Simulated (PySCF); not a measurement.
C₆H₄ClNO₂.
SMILES: `O=[N+]([O-])c1ccc(Cl)cc1`

Method: PBE0-D3(BJ)/def2-SVP geometry optimisation, gas phase (PySCF 2.14.0).

Take the most abundant isotopes and a rigid rotor. 

**Question.** Give the principal moments of inertia and the rotational constants in GHz.

**Answer.** Ia = 126.66, Ib = 883.11, Ic = 1009.77 u·Å²; 505379 MHz·u·Å²/I gives 3990, 572.3 and 500.5 MHz, that is A = 3.9901, B = 0.5723, C = 0.5005 GHz.

**Question.** Classify the top.

**Answer.** A near-prolate asymmetric top: κ = (2 × 572.3 − 3990 − 500.5)/(3990 − 500.5) = -0.96.

**Question.** What does the inertial defect say?

**Answer.** Planar: Δ = Ic − Ia − Ib = 0.00 u·Å². For a rigid frame Δ = −2 Σ m c², so it vanishes when all atoms lie in the ab plane; here none is more than 0.01 Å from it.

**Question.** Give the coordinates in the principal-axis frame, origin at the centre of mass.

**Answer.** The sense of each axis is arbitrary; atoms in the order of the calculation.
| atom | mass (u) | a (Å) | b (Å) | c (Å) |
| --- | --- | --- | --- | --- |
| O1 | 15.995 | -3.141 | -1.075 | 0.005 |
| N2 | 14.003 | -2.585 | 0.000 | 0.000 |
| O3 | 15.995 | -3.141 | 1.075 | -0.003 |
| C4 | 12.000 | -1.117 | 0.000 | -0.001 |
| C5 | 12.000 | -0.443 | -1.217 | -0.003 |
| C6 | 12.000 | 0.947 | -1.217 | -0.003 |
| C7 | 12.000 | 1.633 | 0.000 | -0.001 |
| Cl8 | 34.969 | 3.357 | 0.000 | 0.001 |
| C9 | 12.000 | 0.947 | 1.217 | 0.001 |
| C10 | 12.000 | -0.443 | 1.217 | 0.000 |
| H11 | 1.008 | -1.017 | -2.144 | -0.005 |
| H12 | 1.008 | 1.506 | -2.153 | -0.005 |
| H13 | 1.008 | 1.506 | 2.154 | 0.003 |
| H14 | 1.008 | -1.017 | 2.143 | 0.001 |

**Question.** Where do the levels up to J = 4 lie, in MHz?

**Answer.** Above 0(0,0):
J = 1: 1(0,1) 1073, 1(1,1) 4491, 1(1,0) 4562
J = 2: 2(0,2) 3217, 2(1,2) 6564, 2(1,1) 6780, 2(2,1) 17033, 2(2,0) 17034
J = 3: 3(0,3) 6431, 3(1,3) 9674, 3(1,2) 10105, 3(2,2) 20252, 3(2,1) 20257, 3(3,1) 37521, 3(3,0) 37521
J = 4: 4(0,4) 10711, 4(1,4) 13820, 4(1,3) 14537, 4(2,3) 24542, 4(2,2) 24559, 4(3,2) 41814, 4(3,1) 41814, 4(4,1) 65989, 4(4,0) 65989

**Question.** Which lines would a microwave search look for?

**Answer.** The dipole components are |μa| = 3.10 D, |μb| = 0.00 D, |μc| = 0.00 D; the symmetry axis of this C2v structure is a, so μb and μc vanish by symmetry and there are no b-type or c-type lines. Some lines, for components of 0.1 D or more:

```tsv
type	branch	J(Ka,Kc)	MHz	lower level (cm⁻¹)
a	Q	3(1,2) ← 3(1,3)	431	0.323
a	Q	5(1,4) ← 5(1,5)	1076	0.634
a	R	2(1,2) ← 1(1,1)	2074	0.150
a	R	2(0,2) ← 1(0,1)	2144	0.036
a	R	3(1,3) ← 2(1,2)	3110	0.219
a	R	3(2,2) ← 2(2,1)	3218	0.568
a	R	3(1,2) ← 2(1,1)	3325	0.226
a	R	4(1,4) ← 3(1,3)	4145	0.323
a	R	4(0,4) ← 3(0,3)	4280	0.215
a	R	4(3,2) ← 3(3,1)	4293	1.252
a	R	4(3,1) ← 3(3,0)	4293	1.252
a	R	4(2,2) ← 3(2,1)	4301	0.676
a	R	5(1,5) ← 4(1,4)	5180	0.461
a	R	5(2,4) ← 4(2,3)	5361	0.819
a	R	5(4,2) ← 4(4,1)	5366	2.201
a	R	5(1,4) ← 4(1,3)	5538	0.485
```

**Question.** Estimate the classical rotational partition function at 50 K, 200 K and 500 K.

**Answer.** Point group C2v, symmetry number σ = 2; q = (√π/σ)·√((kT/h)³/(ABC)), k/h = 20836.6 MHz/K: 27900 at 50 K, 223000 at 200 K, 882000 at 500 K.

Not checked by PBE0-D3(BJ)/def2-SVP frequencies. No vibrational averaging or centrifugal distortion is included, and the geometry carries the error of its method. Quadrupole hyperfine structure (14N, 35Cl) is left out.

Hardware: one thread of an Arm Neoverse V1, shared host with 32 logical CPUs at a one-minute load of 9.9. Cost: 1.9 min wall, 0.66 GiB resident at most. This is the geometry optimisation.

Shape of the structure used: `[O:1]=[N+:2]([O-:3])[c:4]1[cH:5][cH:6][c:7]([Cl:8])[cH:9][cH:10]1`: O1–N2–C4–C5 0°.
